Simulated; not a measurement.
C2H6FSi can be A, `CC[SiH]F`•, or B, `[CH2]C[SiH2]F`•.

Calculated with an electronic-structure code (gas phase, PBE0-D4/def2-TZVP geometries, no zero-point term in ΔE). CCSD(T)/CBS adds triple-zeta CCSD(T) − MP2 to the extrapolated MP2 energy (def2 sets, frozen cores). Functionals use def2-TZVPP. Open shells (•) are unrestricted, without spin–orbit coupling. One conformer a species, not always the lowest.

A:

Z-matrix (Å, degrees):
```
C
C 1 1.529
H 1 1.092 2 111.3
H 1 1.093 2 111.1 3 120.0
H 1 1.093 2 111.5 3 -120.1
Si 2 1.871 1 112.8 3 60.3
H 2 1.096 1 110.9 3 -179.6
H 2 1.094 1 110.8 3 -61.9
F 6 1.611 2 108.5 1 -56.9
H 6 1.496 2 111.2 1 59.6
```

B:

```xyz
10

C    -0.4295   -0.3306   -1.3909
C     0.4414   -0.6362   -0.2422
Si    0.0095    0.6222    1.0838
F     0.8955    0.3971    2.4040
H    -0.1346    0.3997   -2.1328
H    -1.4242   -0.7502   -1.4614
H     0.2693   -1.6388    0.1608
H     1.5043   -0.5375   -0.4822
H     0.2830    1.9931    0.5895
H    -1.4148    0.4811    1.4714
```

Question: Which isomer does CCSD(T)/CBS put lower? Give the gap. (An estimate is asked.)

Answer: the program gave: A, by 6.5 kcal/mol.

Question: Give E(B) − E(A) in kcal/mol with BLYP-D4, CCSD/def2-TZVPP, PBE-D4, r2SCAN-D4, ωB97M-V, HF/def2-TZVPP, CCSD(T)/def2-SVP. (An estimate is asked.)

Answer: the program gave: BLYP-D4 7.6, CCSD/def2-TZVPP 5.9, PBE-D4 9.3, r2SCAN-D4 6.1, ωB97M-V 6.0, HF/def2-TZVPP 2.0, CCSD(T)/def2-SVP 8.0. None reverses the order clearly.

Question: Does the order hold for the free energy at 298.15 K (harmonic terms from PBE0-D4)? (Best estimate.)

Answer: the program gave: Yes: G(B) − G(A) = +3.4 kcal/mol, for one conformer each.

Largest T1 diagnostic: 0.013.

In def2-TZVPP, CCSD(T) changes the Hartree–Fock value by +4.5 kcal/mol (the triples alone add +0.7 kcal/mol) and MP2 changes it by +6.8 kcal/mol. At CCSD(T), def2-SVP lies +1.5 kcal/mol from the extrapolated value and def2-TZVPP +0.1 kcal/mol.

Wall times of runs on species here (10 atoms): BLYP-D4/def2-TZVPP single point (2 runs), 2.4 to 4.1 s each; PBE0-D4/def2-TZVPP single point (2 runs), 3.4 to 6 s each; CCSD(T)/def2-SVP single point (2 runs), 7 to 13 s each; B97M-V/def2-TZVPP single point (2 runs), 9.5 to 18 s each; PBE0-D4/def2-TZVP relaxation (2 runs), 21 to 31 s each; CCSD(T)/def2-TZVPP single point (2 runs), 3.9 to 7 min each. They ran on 4 threads of Arm Neoverse N1 or Arm Neoverse V2. The hosts were shared, and the program was a development build.
